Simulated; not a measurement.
Exchange energies: the exact (Fock) value of the Kohn-Sham orbitals and density-functional approximations, in hartree. Species: Bh [Rn] 5f14 6d5 7s2; Cn [Rn] 5f14 6d10 7s2. All-electron calculation, non-relativistic Kohn-Sham, exchange-only B88, spin-polarised, spherical densities, point nucleus. Program: a radial shooting solver on a logarithmic mesh with Libxc functionals. Every spin shell is full or empty, so the densities are truly spherical. Functionals are evaluated on that one density, not self-consistently.

| functional | Bh | Cn |
|---|---|---|
| exact | -553.015 | -595.205 |
| LDA | -534.61 | -575.67 |
| B88 | -553.27 | -595.33 |
| PBE | -551.19 | -593.12 |
| PBEsol | -544.19 | -585.74 |
| PW91 | -553.19 | -595.25 |
| PW86 | -550.34 | -592.11 |
| AM05 | -535.43 | -576.51 |
| B86b | -552.86 | -594.88 |
| revTPSS | -548.13 | -589.87 |
| TASK | -544.04 | -585.59 |
| MVS | -553.13 | -595.22 |

Of two timed runs behind this, the shorter took 0.51 s of wall time and the longer 0.53 s, on one thread (processor not recorded).
